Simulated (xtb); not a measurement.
Someone meant to run GFN2-xTB with ALPB(water) (xtb) on C₄H₁₂NSi, charge +1, singlet, geometry from GFN2-xTB (a state made from the parent by changing its charge).

The xtb input:
```
$ xtb mol.xyz --gfn 2 --chrg 2 --uhf 0 --alpb water --json

# file mol.xyz
18

C     -1.85054002    -1.49694843     0.53962440
C     -1.36655160    -0.60559886    -0.59525457
N     -0.09604939     0.06539479    -0.26268626
Si    -0.10197522     1.58472816     0.44095017
C      1.07553942    -0.76566809    -0.54633143
C      2.38772143    -0.15034967    -0.10530677
H     -2.02082288    -0.91317112     1.44114347
H     -1.13470117    -2.28218778     0.76423659
H     -2.78623798    -1.96820520     0.25328311
H     -2.12844439     0.14431490    -0.81826992
H     -1.20561781    -1.19962182    -1.49655754
H     -1.42609854     2.16591842     0.54986807
H      1.10945133     2.23061876     0.89360623
H      0.93704022    -1.72898566    -0.04857817
H      1.09968035    -0.94815587    -1.62538904
H      3.19866196    -0.83037726    -0.35411053
H      2.57454828     0.78962528    -0.62161793
H      2.40552400     0.00766015     0.97149718
```

Output, abridged:

```
   ID    Z sym.   atoms
    1    6 C      1, 2, 5, 6
    2    7 N      3
    3   14 Si     4
    4    1 H      7-18

           -------------------------------------------------
          |                Calculation Setup                |
           -------------------------------------------------

           -------------------------------------------------
          |                 G F N 2 - x T B                 |
           -------------------------------------------------

      * Solvation model:               ALPB
        Solvent                        water
        Parameter file                 internal GFN2-xTB/ALPB
        Dielectric constant                8.0200E+01
        Reference state                gsolv [1 M gas/solution]
        Free energy shift                  1.0808E-03 Eh       6.7819E-01 kcal/mol
        Temperature                        2.9815E+02 K
        Density                            1.0000E+00 kg/L
        Solvent mass                       1.8000E+01 g/mol
        Interaction kernel             P16
        Born radius scaling (c1)           1.4744E+00
        Born radii integrator          GBOBC
        Born offset                        0.0000E+00 a0       0.0000E+00 AA
        H-bond correction              true
        Ion screening                  false
        Surface tension                    1.0000E-05 Eh       1.5569E+01 dyn/cm
        Grid points                               230 per atom

          ...................................................
          :                      SETUP                      :
          :.................................................:
          :  # basis functions                  42          :
          :  # atomic orbitals                  41          :
          :  # shells                           25          :
          :  # electrons                        35          :
          :  max. iterations                   250          :
          :  Hamiltonian                  GFN2-xTB          :
          :  restarted?                      false          :
          :  GBSA solvation                   true          :
          :  PC potential                    false          :
          :  electronic temp.          300.0000000     K    :
          :  accuracy                    1.0000000          :
          :  -> integral cutoff          0.2500000E+02      :
          :  -> integral neglect         0.1000000E-07      :
[...]
         :: total energy             -18.584861630219 Eh    ::
[...]

Wiberg/Mayer (AO) data.
largest (>0.10) Wiberg bond orders for each atom

 ---------------------------------------------------------------------------
     #   Z sym  total        # sym  WBO       # sym  WBO       # sym  WBO
 ---------------------------------------------------------------------------
     1   6 C    3.958 --     2 C    0.974     9 H    0.965     7 H    0.965
                             8 H    0.911
     2   6 C    3.928 --     3 N    0.996     1 C    0.974    11 H    0.950
                            10 H    0.893
     3   7 N    3.644 --     4 Si   1.231     5 C    1.082     2 C    0.996
     4  14 Si   3.233 --     3 N    1.231    12 H    0.881    13 H    0.874
     5   6 C    3.925 --     3 N    1.082     6 C    1.072    15 H    0.824
                            14 H    0.813
     6   6 C    3.966 --     5 C    1.072    16 H    0.956    18 H    0.893
                            17 H    0.879
     7   1 H    0.989 --     1 C    0.965
     8   1 H    0.981 --     1 C    0.911
     9   1 H    0.987 --     1 C    0.965
    10   1 H    0.972 --     2 C    0.893
    11   1 H    0.979 --     2 C    0.950
    12   1 H    0.985 --     4 Si   0.881
    13   1 H    0.979 --     4 Si   0.874
    14   1 H    0.936 --     5 C    0.813
    15   1 H    0.938 --     5 C    0.824
    16   1 H    0.981 --     6 C    0.956
    17   1 H    0.968 --     6 C    0.879
    18   1 H    0.971 --     6 C    0.893
 ---------------------------------------------------------------------------

Topologies differ in total number of bonds
Writing topology from bond orders to xtbtopo.mol

molecular dipole:
                 x           y           z       tot (Debye)
 q only:        0.653       0.924       0.006
   full:        0.559       1.255       0.098       3.500
molecular quadrupole (traceless):
                xx          xy          yy          xz          yz          zz
 q only:        5.933       0.867       5.507      -1.169       5.828     -11.440
  q+dip:        4.988      -0.092       7.305      -1.088       7.023     -12.292
   full:        3.297       0.289       7.152      -1.579       5.544     -10.448

           -------------------------------------------------
          | TOTAL ENERGY              -18.584861630219 Eh   |
          | GRADIENT NORM               0.081382307686 Eh/α |
          | HOMO-LUMO GAP               3.374460526047 eV   |
           -------------------------------------------------

normal termination of xtb
```

Why isn't this the intended calculation, and what should change?

The charge was typed as 2. The run ends without an error, but with the wrong result: -18.58486 Eh against -19.01914 Eh for the correct input (272.5 kcal/mol). Signs: gap 3.37 eV in place of 3.07 eV; gradient norm 0.081 Eh/bohr in place of 0.005 Eh/bohr. Mend: --chrg 1.
```diff
-$ xtb mol.xyz --gfn 2 --chrg 2 --uhf 0 --alpb water --json
+$ xtb mol.xyz --gfn 2 --chrg 1 --uhf 0 --alpb water --json
```
